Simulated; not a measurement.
`F[CH2][GeH]1[CH2][O]1` → `[F][GeH]1[CH2][O]1` + `[CH2]` (triplet) at 298.15 K and 1 bar (formal loss of a carbene).

Computed with an electronic-structure code on PBE0-D4/def2-TZVP structures; ΔE is electronic, products minus reactants. CCSD(T)/CBS adds triple-zeta CCSD(T) − MP2 to the extrapolated MP2 energy (def2 sets, frozen cores). This one scheme is used for every species. Triplets are unrestricted, without spin–orbit coupling. For Ge outer-core shells are correlated without core-valence functions, which leaves a few kJ/mol of doubt a bond. Scalar relativity is left out up to krypton. Each species was taken in one conformer, which may not be the lowest.

| species | CCSD(T)/CBS energy (Eh) | H − E (kJ/mol) | S (J/(mol·K)) |
| --- | --- | --- | --- |
| `F[CH2][GeH]1[CH2][O]1` | -2330.12884 | 197.2 | 347.5 |
| `[F][GeH]1[CH2][O]1` | -2290.91779 | 120.5 | 301.5 |
| `[CH2]` (triplet) | -39.09499 | 55.4 | 195.3 |

H − E and S are ideal-gas, rigid-rotor, harmonic terms from PBE0-D4/def2-TZVP, for one conformer and one mirror image of each species, with the whole ground term of open shells counted as degenerate. 1 Eh = 2625.50 kJ/mol, R = 8.31446 J/(mol·K).

By hand: ΔE, ΔH, ΔS and ΔG.

ΔE = (-2290.91779) + (-39.09499) − (-2330.12884) = 0.11606 Eh = 304.7 kJ/mol. Δ(H − E) = 120.5 + 55.4 − 197.2 = -21.3, so ΔH = 283.4 kJ/mol. ΔS = 301.5 + 195.3 − 347.5 = 149.3 J/(mol·K). ΔG = 283.4 − 298.15 × (149.3)/1000 = 238.9 kJ/mol.

By hand: the equilibrium constant, and the temperature at which ΔG would vanish if ΔH and ΔS stayed fixed.

log₁₀ K = −ΔG/(RT ln 10) = -41.9. ΔG = 0 at ΔH/ΔS = 1898 K.

The number of gas molecules changes by +1, which sets the sign of ΔS. A doubt of 5 kJ/mol in ΔE shifts log₁₀ K by 0.9 here. Other conformers and mirror images would add mixing entropy, several J/(mol·K) or more a flexible species. Modes under 60 cm⁻¹, often nearly free rotors, make the harmonic entropy too high. A triplet takes part, so the spin changes. These are equilibria of isolated gas molecules and say nothing of rates. Largest T1 diagnostic: 0.014 (customary marks: 0.02 for closed shells, 0.045 for open ones).

Wall times of runs on species here (3 to 10 atoms): PBE0-D4/def2-TZVP relaxation (3 runs), 2.4 to 41 s each; PBE0-D4/def2-TZVP vibrational analysis (3 runs), 1.9 s to 2.2 min each. They ran on 2 to 4 threads of various AMD EPYC and Arm Neoverse processors. The hosts were shared with other jobs. The program was a development build.
